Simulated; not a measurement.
Results of a calculation; reference values are marked as such.
Species: Rh I. Configuration: [Kr] 4d7.5 5s1 5p0.5 (fractional occupations, a model configuration).

Code: a radial shooting solver on a logarithmic mesh with Libxc functionals. Model: scalar-relativistic Kohn-Sham, BLYP, spin-polarised, spherical densities, finite nucleus; open shells are filled with parallel spins first (spin-orbit coupling, left out, can overturn this in heavy ions); Fermi nuclear charge, rms radius 4.4945 fm.

Energy parts (eV):
total: -130194.080
kinetic: 134838.270
electron-nucleus: -314135.328
Hartree: 52885.275
exchange-correlation: -3782.297

Orbitals (lengths in bohr, moments of r in powers of bohr):
[
 {"orbital": "1s up", "occ.": "1", "eigenvalue (eV)": "-23044.35", "<r^4>": "5.365e-06"},
 {"orbital": "1s down", "occ.": "1", "eigenvalue (eV)": "-23044.33", "<r^4>": "5.365e-06"},
 {"orbital": "2s up", "occ.": "1", "eigenvalue (eV)": "-3343.153", "<r^4>": "0.0009692"},
 {"orbital": "2s down", "occ.": "1", "eigenvalue (eV)": "-3342.766", "<r^4>": "0.0009690"},
 {"orbital": "2p up", "occ.": "3", "eigenvalue (eV)": "-2996.765", "<r^4>": "0.0006941"},
 {"orbital": "2p down", "occ.": "3", "eigenvalue (eV)": "-2996.466", "<r^4>": "0.0006940"},
 {"orbital": "3s up", "occ.": "1", "eigenvalue (eV)": "-599.1277", "<r^4>": "0.04702"},
 {"orbital": "3s down", "occ.": "1", "eigenvalue (eV)": "-598.9088", "<r^4>": "0.04698"},
 {"orbital": "3p up", "occ.": "3", "eigenvalue (eV)": "-485.2985", "<r^4>": "0.05086"},
 {"orbital": "3p down", "occ.": "3", "eigenvalue (eV)": "-485.0523", "<r^4>": "0.05078"},
 {"orbital": "3d up", "occ.": "5", "eigenvalue (eV)": "-303.2055", "<r^4>": "0.05108"},
 {"orbital": "3d down", "occ.": "5", "eigenvalue (eV)": "-302.8406", "<r^4>": "0.05093"},
 {"orbital": "4s up", "occ.": "1", "eigenvalue (eV)": "-85.5432", "<r^4>": "1.784"},
 {"orbital": "4s down", "occ.": "1", "eigenvalue (eV)": "-83.8507", "<r^4>": "1.774"},
 {"orbital": "4p up", "occ.": "3", "eigenvalue (eV)": "-53.4162", "<r^4>": "2.838"},
 {"orbital": "4p down", "occ.": "3", "eigenvalue (eV)": "-51.6462", "<r^4>": "2.832"},
 {"orbital": "4d up", "occ.": "5", "eigenvalue (eV)": "-8.5799", "<r^4>": "18.35"},
 {"orbital": "4d down", "occ.": "2.5", "eigenvalue (eV)": "-6.8154", "<r^4>": "20.83"},
 {"orbital": "5s up", "occ.": "1", "eigenvalue (eV)": "-5.7518", "<r^4>": "205.1"},
 {"orbital": "5s down", "occ.": "0", "eigenvalue (eV)": "-4.6247", "<r^4>": "254.1"},
 {"orbital": "5p up", "occ.": "0.5", "eigenvalue (eV)": "-1.6846", "<r^4>": "1178"}
]

The highest occupied level is 5p up at -1.685 eV. The configuration is held as typed, so some empty levels lie below it. The density falls to 0.001 e/bohr^3 at r = 4.57 bohr. Summed over all electrons, <r^2> = 58.91 bohr^2, which gives a Langevin (diamagnetic) susceptibility term of -46.7 x 10^-6 cm^3/mol.

Run time: the run behind this took 0.25 s of wall time on one thread (processor not recorded).
